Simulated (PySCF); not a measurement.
Species: C2H10N2OSi.
Atom-mapped SMILES: `[CH3:1][CH2:2][O:3][SiH:4]([NH2:5])[NH2:6]` (hydrogens: H7, H8, H9 on C1; H10, H11 on C2; H12 on Si4; H13, H14 on N5; H15, H16 on N6)

The closed-shell SCF was solved with PySCF and density fitting under several settings on one GFN2-xTB geometry (grid level 2 and gas phase unless stated).

```json
{"settings": "PBE0/pcSseg-1", "basis functions": "159", "SCF cycles": "13", "E (Eh)": "-556.0726", "HOMO (eV)": "-7.16", "LUMO (eV)": "1.26", "dipole (D)": "1.92"}
{"settings": "PBE0/def2-SVPD", "basis functions": "207", "SCF cycles": "14", "E (Eh)": "-555.8508", "HOMO (eV)": "-7.33", "LUMO (eV)": "0.47", "dipole (D)": "1.70"}
{"settings": "PBE0/pcseg-1, IEF-PCM chloroform", "basis functions": "138", "SCF cycles": "12", "E (Eh)": "-556.0530", "HOMO (eV)": "-7.29", "LUMO (eV)": "1.34", "dipole (D)": "2.38"}
```

Estimate the row for these settings: PBE0/Sadlej pVTZ, fitting basis def2-universal-jkfit.

| settings | basis functions | SCF cycles | E (Eh) | HOMO (eV) | LUMO (eV) | dipole (D) |
| --- | --- | --- | --- | --- | --- | --- |
| PBE0/Sadlej pVTZ, fitting basis def2-universal-jkfit | 242 | 10 | -556.1808 | -7.31 | -0.20 | 1.64 |

Over all rows, what range does the HOMO–LUMO gap span?

From 7.11 eV (PBE0/Sadlej pVTZ, fitting basis def2-universal-jkfit) to 8.63 eV (PBE0/pcseg-1, IEF-PCM chloroform).

Compare two rows with the functional PBE0: PBE0/pcSseg-1 and PBE0/def2-SVPD. Which energy is lower, and by how much?

PBE0/pcSseg-1 (159 functions) lies 0.2218 Eh or 139 kcal/mol below PBE0/def2-SVPD (207 functions). The smaller set gives the lower energy; the two sets aren't nested, so the variational bound doesn't order them by size.

Cycle counts include a coarse-grid stage where the run had one. The species at its GFN2-xTB geometry (one conformer only).

The values belong to the conformer `[CH3:1][CH2:2][O:3][SiH:4]([NH2:5])[NH2:6]`: C1–C2–O3–Si4 157°, C2–O3–Si4–N5 65°, H–N5–Si4–O3 172°, H–N5–Si4–O3 -52°, H–N6–Si4–O3 -28°, H–N6–Si4–O3 -163°.

Time and hardware: 4 timed runs behind this (inputs of 16 atoms) took 15 to 35 s of wall time each, on one thread of Arm Neoverse V1. Among them: PBE0/pcseg-1 NMR shielding, 15 s; PBE0/pcSseg-1 NMR shielding, 18 s; TDDFT PBE0/def2-SVPD, 35 s. This isn't a like-for-like benchmark. The hosts were shared with other jobs.
